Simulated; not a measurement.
Values are calculated unless marked as measured or tabulated.
All-electron atom: Tc+ in [Kr] 4d5 5s0.75 5d0.25 (fractional occupations, a model configuration). Code: a radial shooting solver on a logarithmic mesh with Libxc functionals. Model: Dirac Kohn-Sham, LDA (Slater exchange, Perdew-Wang correlation), spin-unpolarised, spherical densities, finite nucleus; open shells fill j = l - 1/2 first; Fermi nuclear charge, rms radius 4.4112 fm.

Spin-orbit splittings of the eigenvalues, e(l+1/2) - e(l-1/2), with zeta = 2 splitting/(2l+1) and mean radii in bohr:

shell  occ.  splitting (eV)  zeta (eV)  <r> j=l-1/2  <r> j=l+1/2
2p        6           118.1      78.71       0.1272       0.1318
3p        6           19.76      13.17       0.4096       0.4203
3d       10           3.802      1.521       0.3973       0.4008
4p        6           2.992      1.995        1.151        1.182
4d        5          0.2990     0.1196        1.657        1.675
5d     0.25         0.01578   0.006311        6.851        6.890

Run time: the run behind this needed 0.18 s of wall time on one thread (processor not recorded).
